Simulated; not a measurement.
The program was given this input:
Input:
```yaml
crystal:
  periodic: [false, false, false]
  atoms:
    - {symbol: O, position_ang: [1.68604415, -0.18233265, 0.20883103]}
    - {symbol: Si, position_ang: [0.18845408, -0.02037985, 0.02334165]}
    - {symbol: F, position_ang: [-0.41733793, 1.45603699, -0.31194062]}
    - {symbol: F, position_ang: [-0.81254396, -0.40873416, 1.25069193]}
    - {symbol: F, position_ang: [-0.56197481, -0.85352738, -1.16068814]}
basis:
  gaussian:
    orbitals: 6-311G__.json
hamiltonian:
  xc: cam_b3lyp
total_charge: -1
```
The basis file holds 6-311G** in the JSON format of the Basis Set Exchange.

Task: Give the total energy at the level CAM-B3LYP/6-311G**.

Result: -664.5784 Eh

6-311G** has no diffuse functions, so an anion's total energy is not converged with the basis here.
